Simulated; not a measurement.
```yaml
crystal:
  periodic: [false, false, false]
  atoms:
    - {symbol: C, position_ang: [-0.274831, 1.615059, -0.373166]}
    - {symbol: Si, position_ang: [0.122736, 0.304760, 0.633682]}
    - {symbol: I, position_ang: [-1.476705, -0.096887, 2.477155]}
    - {symbol: C, position_ang: [0.237842, -1.374919, -0.020491]}
    - {symbol: N, position_ang: [0.150754, -1.433844, -1.208447]}
    - {symbol: H, position_ang: [-1.203725, 1.342100, -0.954530]}
    - {symbol: H, position_ang: [0.519087, 1.562466, -1.239653]}
    - {symbol: H, position_ang: [-0.378563, 2.562651, 0.101070]}
    - {symbol: H, position_ang: [1.529033, 0.614555, 1.635136]}
    - {symbol: H, position_ang: [0.617490, -2.260191, 0.714429]}
    - {symbol: H, position_ang: [0.269395, -2.270850, -1.551283]}
basis:
  gaussian: {orbitals: def2-TZVP}
hamiltonian: {xc: {name: wB97M-V}}
```

```sh
$ dft run in.yaml --threads 4 --pin off --events-out ev --progress --plain --max-ram 10444MiB
```

It prints (some lines left out):

```
Functional definition: wB97M-V
1420 factors; their error is unknown
357 factors; integrals over basis functions are off by at most 2.3e-5 eV
mean field evaluation 1: about -19631.8005 eV, gradient 5.6e1 eV
mean field evaluation 2: about -19632.9619 eV, gradient 5.1e1 eV
mean field evaluation 4: about -19638.1718 eV, gradient 2.7e0 eV
mean field evaluation 8: about -19638.1958 eV, gradient 6.0e-2 eV
mean field evaluation 16: about -19638.3622 eV, gradient 2.3e-4 eV
mean field -19638.36222355 eV, -721.6965003554 hartree, gradient 3.4e-5 eV, S^2 0.000000; 0 other end points of the search recorded, 0 dependent functions left out
reference -19638.36227468 eV, -721.6965022346 hartree; 32, 32 occupied and 184, 184 virtual orbitals, 1420 factors
Total energy: -19638.36227468 eV, -721.6965022346 hartree
```

Hardware: 4 threads of an Intel Xeon on a shared host. Wall time 6.5 s, peak host memory 0.63 GiB.
